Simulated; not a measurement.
Results of a calculation; reference values are marked as such.
Effect of the nuclear size on neutral copernicium, [Rn] 5f14 6d10 7s2. Code: a radial shooting solver on a logarithmic mesh with Libxc functionals. Model: Dirac Kohn-Sham, BLYP, spin-unpolarised, spherical densities, finite nucleus; Fermi nuclear charge, rms radius 6.07 fm. The rms radius is varied about that value; shifts are against it.

rms radius (fm)  total energy shift (eV)  density at nucleus (e/bohr^3)  1s1/2 shift (meV)  2s1/2 shift (meV)  6s1/2 shift (meV)  6p1/2 shift (meV)  7s1/2 shift (meV)  6d5/2 shift (meV)  7p1/2 (empty) shift (meV)
5.0151                              -884                      4.179e+07            -314000             -67100               -335              -43.8              -33.2               13.2                       1.18
5.4887                              -490                      3.844e+07            -174000             -37100               -185              -24.3              -18.4               7.33                      0.650
6.0716                                 0                        3.5e+07              0.000              0.000              0.000              0.000              0.000              0.000                      0.000
6.5027                               365                      3.283e+07             130000              27600                138               18.2               13.6              -5.46                     -0.480
6.8123                               627                      3.144e+07             223000              47500                237               31.4               23.4              -9.40                     -0.824

Slopes of the eigenvalues against <r^2> in GHz/fm^2, as finite differences over the two radii next to the reference (eigenvalue slopes, not the field-shift constants of lines): 1s1/2 6040000, 2s1/2 1290000, 6s1/2 6410, 6p1/2 845, 7s1/2 636, 6d5/2 -254, 7p1/2 (empty) -22.5.

Timing: 5 timed runs behind this needed 0.25 s of wall time each, on one thread (processor not recorded).
